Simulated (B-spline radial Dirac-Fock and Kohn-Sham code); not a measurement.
Sg⁷⁹⁺: scattering cross sections and density moments

System: Sg⁷⁹⁺, configuration 1s2 2s2 2p6 3s2 3p6 3d9 (predicted ground configuration).

Input of the calculation (task.json; shells as n, l, electrons):

```json
{"items": [{
  "Z": 106,
  "q": 79,
  "cfg": [[1, 0, 2], [2, 0, 2], [2, 1, 6], [3, 0, 2], [3, 1, 6], [3, 2, 9]],
  "A": 269,
  "rrms": 5.9666,
  "do": ["scatter"],
  "s": [0.0, 0.05, 0.1, 0.15, 0.2, 0.25, 0.3, 0.35, 0.4, 0.45, 0.5, 0.6, 0.7, 0.8, 0.9, 1.0, 1.1, 1.2, 1.4, 1.6, 1.8, 2.0, 2.5, 3.0, 3.5, 4.0, 5.0, 6.0],
  "pz": [0, 0.1, 0.14, 0.19, 0.26, 0.36, 0.49, 0.68, 0.94, 1.3, 1.8, 2.4, 3.4, 4.6, 6.4, 8.8, 12.0, 17.0, 23.0, 32.0, 44.0],
  "hv_scatter": [1000, 2000, 5000, 30000, 50000, 100000, 200000, 500000]
}]}
```

Command: `python xray_run.py task.json out`

Calculated with a radial finite-basis atomic code, using Dirac-Fock orbitals of the configuration average with a finite nucleus.

| Quantity | Value |
| --- | --- |
| Sum of ⟨r⟩ | 2.322 bohr |
| Sum of ⟨r²⟩ | 0.2806 bohr² |
| Sum of ⟨1/r⟩ | 808.66 per bohr |
| Langevin diamagnetic susceptibility | -0.222 × 10⁻⁶ cm³/mol |
| Lamb shielding (α²/3)Σ⟨1/r⟩ | 14350 ppm |

Coherent scattering is the Thomson cross section weighted by f₀², without anomalous dispersion; incoherent scattering is Klein-Nishina weighted by S. The Lamb formula is the non-relativistic shielding expression. Electron correlation is left out. A dash stands where the photon energy is too low for the impulse approximation behind that column.

```tsv
hν (keV)	coherent (b)	incoherent (b)	incoherent per electron (b)
1	484.7	–	–
2	484.0	–	–
5	479.0	–	–
30	328.8	–	–
50	205.4	–	–
100	82.46	6.957	0.258
200	28.37	8.022	0.297
500	5.872	6.973	0.258
```

Incoherent scattering overtakes coherent scattering between 200 and 500 keV.
